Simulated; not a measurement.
Input (CCSD(T,full)/cc-pwCVTZ):
A basis named .json is the Basis Set Exchange file of that set.

Input:
```yaml
crystal:
  periodic: [false, false, false]
  atoms:
    - {symbol: C, position_ang: [-2.10360464, -0.24540614, 0.05048341]}
    - {symbol: C, position_ang: [-0.79346234, -0.97744918, 0.15542814]}
    - {symbol: C, position_ang: [0.38579056, -0.42647010, 0.06340973]}
    - {symbol: C, position_ang: [1.31852493, 0.52042534, -0.08814731]}
    - {symbol: N, position_ang: [2.19219248, 1.29263228, -0.21242435]}
    - {symbol: H, position_ang: [-1.95609971, 0.81979115, -0.11458196]}
    - {symbol: H, position_ang: [-2.69389330, -0.65516419, -0.77305522]}
    - {symbol: H, position_ang: [-2.68342752, -0.38711613, 0.96606080]}
    - {symbol: H, position_ang: [-0.85541792, -2.05253638, 0.32150300]}
basis:
  gaussian:
    orbitals: cc-pwCVTZ.json
magnetization: {spin_polarized: true, initial_magnetization: 1}
correlation: {method: ccsd_t, frozen_orbitals: {C: 0, H: 0, N: 0}}
```

End of the output:

```
mean field: 1.24 GiB planned
mean field evaluation 1: about -5662.5197 eV, gradient 2.4e1 eV
mean field evaluation 2: about -5662.5252 eV, gradient 2.4e1 eV
mean field evaluation 4: about -5666.0899 eV, gradient 5.4e0 eV
mean field evaluation 8: about -5666.4899 eV, gradient 9.7e-1 eV
mean field evaluation 16: about -5666.7089 eV, gradient 3.3e-5 eV
mean field evaluation 32: about -5666.7089 eV, gradient 9.0e-5 eV
mean field evaluation 64: about -5666.2190 eV, gradient 1.1e0 eV
mean field evaluation 96: about -5663.8915 eV, gradient 2.0e-2 eV
mean field evaluation 128: about -5663.8916 eV, gradient 1.2e-2 eV
mean field evaluation 160: about -5663.1183 eV, gradient 5.5e-2 eV
mean field -5666.70892836 eV, -208.2477120840 hartree, gradient 2.6e-6 eV, S^2 1.354152; 4 other end points of the search recorded, 0 dependent functions left out
determinant -5666.70892836 eV, -208.2477120840 hartree, with singles and doubles -5695.47110109 eV, -209.3047024361 hartree
determinant -5663.89156261 eV, -208.1441758025 hartree, with singles and doubles -5692.79871113 eV, -209.2064939163 hartree
reference -5666.70892836 eV, -208.2477120840 hartree; 18, 17 occupied and 253, 254 virtual orbitals, 1586 factors
second order -26.92583810 eV of doubles, -0.00000000 eV of singles
coupled cluster: 6.47 GiB planned
cycle   1  -28.70722838 eV  change    -6.4e0 eV  update   3.4e-2
cycle   2  -28.81988587 eV  change   -1.1e-1 eV  update   1.0e-2
cycle   3  -28.82115454 eV  change   -1.3e-3 eV  update   6.0e-3
cycle   4  -28.83735666 eV  change   -1.6e-2 eV  update   3.8e-3
cycle   5  -28.84720194 eV  change   -9.8e-3 eV  update   1.8e-3
cycle   6  -28.85166002 eV  change   -4.5e-3 eV  update   7.1e-4
cycle   7  -28.85264391 eV  change   -9.8e-4 eV  update   2.2e-4
cycle   8  -28.85298569 eV  change   -3.4e-4 eV  update   1.0e-4
cycle   9  -28.85303670 eV  change   -5.1e-5 eV  update   4.0e-5
cycle  10  -28.85303637 eV  change    3.3e-7 eV  update   1.8e-5
coupled cluster: 6.59 GiB planned
perturbative correction -1.21839987 eV, -0.0447753693 hartree
Total energy: -5696.78036460 eV, -209.3528169827 hartree
```

It need not be the lowest isomer of its formula.

The determinant is spin-contaminated: <S^2> is 1.35 against 0.75 for a pure state.
